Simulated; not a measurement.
Values are calculated unless marked as measured or tabulated.
Ionisation of the radium ion Ra3+, [Hg] 6p5, to Ra4+, [Hg] 6p4, under several functionals. Dirac Kohn-Sham, spin-unpolarised, spherical densities, point nucleus; open shells fill j = l - 1/2 first; a radial shooting solver on a logarithmic mesh with Libxc functionals.

functional	E(Ra3+) (hartree)	Exc (hartree)	IE (eV)	-e(HOMO) (eV)	<r> HOMO (bohr)	IE error (eV)
BP86	-25051.1427	-443.6544	42.586	37.315	2.057	+1.586
LDA (Slater exchange, VWN5 correlation)	-25035.6479	-428.0249	42.707	37.420	2.058	+1.707
revPBE	-25049.0027	-441.4955	42.394	37.139	2.058	+1.394
exchange-only PBE	-25043.2099	-435.6501	41.280	36.021	2.077	+0.280

NIST Atomic Spectra Database: 41 eV (theoretical). Closest: exchange-only PBE. The Delta-SCF values span 1.43 eV, the total energies 15.49 hartree. The highest occupied level is 6p3/2. Spin polarisation and multiplet splitting are left out, so open shells lie too high by an amount that depends on their filling.

Beside tabulated values, note that spin-unpolarised runs miss the spin-polarisation part of the exchange energy of open shells.

Cost: 8 timed runs behind this took 0.16 to 0.17 s of wall time each (median 0.17 s), on one thread (processor not recorded).
